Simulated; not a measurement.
The numbers below are computed, except where a source is named.
As IV, configuration [Ne] 3s2 3p5 3d10 4s2 4p1 (not the ground configuration). Level of theory: scalar-relativistic Kohn-Sham, LDA (Slater exchange, Perdew-Wang correlation), spin-polarised, spherical densities, point nucleus; open shells are filled with parallel spins first (a radial shooting solver on a logarithmic mesh with Libxc functionals).

Unscreened Slater integrals over Kohn-Sham orbitals (cm^-1). They are taken over the spin-up orbitals. Empty in this configuration: 4d.

\begin{tabular}{lr}
integral & value \\ \hline
F0(4p,4p) & 103980 \\
F2(4p,4p) & 55351 \\
F0(4p,4s) & 110330 \\
G1(4p,4s) & 74441 \\
F0(4p,3d) & 133720 \\
F2(4p,3d) & 30173 \\
G1(4p,3d) & 10731 \\
G3(4p,3d) & 9845.9 \\
F0(4p,3p) & 134480 \\
F2(4p,3p) & 28387 \\
G0(4p,3p) & 7306.8 \\
G2(4p,3p) & 8502.8 \\
F0(4p,4d) & 85900 \\
F2(4p,4d) & 41653 \\
G1(4p,4d) & 49683 \\
G3(4p,4d) & 30557 \\
F0(4s,4s) & 118330 \\
F0(4s,3d) & 149650 \\
G2(4s,3d) & 14234 \\
F0(4s,3p) & 150650 \\
G1(4s,3p) & 10890 \\
F0(4s,4d) & 89009 \\
G2(4s,4d) & 32900 \\
F0(3d,3d) & 311870 \\
F2(3d,3d) & 148440 \\
F4(3d,3d) & 93199 \\
F0(3d,3p) & 316980 \\
F2(3d,3p) & 151880 \\
G1(3d,3p) & 184470 \\
G3(3d,3p) & 113950 \\
F0(3d,4d) & 100740 \\
F2(3d,4d) & 16585 \\
F4(3d,4d) & 7061.2 \\
G0(3d,4d) & 6298.5 \\
G2(3d,4d) & 6484.7 \\
G4(3d,4d) & 4726.1 \\
F0(3p,3p) & 325220 \\
F2(3p,3p) & 162910 \\
F0(3p,4d) & 100960 \\
F2(3p,4d) & 15105 \\
G1(3p,4d) & 5151.3 \\
G3(3p,4d) & 4220.8 \\
F0(4d,4d) & 75551 \\
F2(4d,4d) & 39558 \\
F4(4d,4d) & 26298 \\
\end{tabular}

Derived for the open shells (J is the average intra-shell exchange parameter used in DFT+U). 3p: J = F2/5 = 32580 cm^-1. 4p: J = F2/5 = 11070 cm^-1.

The calculation behind this took 0.18 s of wall time on one thread (processor not recorded).
